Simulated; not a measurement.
[closo-2-CB4 (H on C)]- (CH₅B₄⁻), relaxed as a singlet with RKS B3LYP-D4/def2-SVPD, starting from the GFN2-xTB geometry. Force threshold 0.02 eV/Å.

Start:

```xyz
10

C    -0.291   -0.806   -0.165
B    -0.118    0.476    0.980
B    -1.072    0.532   -0.347
B     1.119   -0.403    0.374
B     0.509    0.605   -0.760
H    -0.653   -1.817   -0.371
H    -0.375    0.752    2.114
H    -2.196    0.721   -0.736
H     2.059   -1.098    0.662
H     1.018    1.038   -1.751
```

```json
{"step": "1", "energy (eV)": "-3821.3296", "largest force component (eV/Å)": "1.468", "SCF passes": "17"}
{"step": "2", "energy (eV)": "-3821.4227", "largest force component (eV/Å)": "0.521", "SCF passes": "20"}
{"step": "3", "energy (eV)": "-3821.4341", "largest force component (eV/Å)": "0.050", "SCF passes": "20"}
{"step": "4", "energy (eV)": "-3821.4344", "largest force component (eV/Å)": "0.015", "SCF passes": "21"}
```

Force components are those of the run's own axes.

End:

Cartesian coordinates in Å:
```
C -0.290 -0.805 -0.164
B -0.115 0.471 0.964
B -1.121 0.497 -0.367
B 1.133 -0.465 0.374
B 0.501 0.598 -0.746
H -0.653 -1.817 -0.370
H -0.347 0.803 2.098
H -2.232 0.742 -0.749
H 2.100 -1.109 0.674
H 1.026 1.085 -1.714
```

By distances, no bond broke or formed. The bond that changes most is B2–B4, from 1.63 to 1.67 Å (atoms count from 1).

No frequencies were taken in this run, so the end may be a saddle point.

It took 5.5 s on 4 threads of Intel Xeon Platinum 8488C on a shared host.
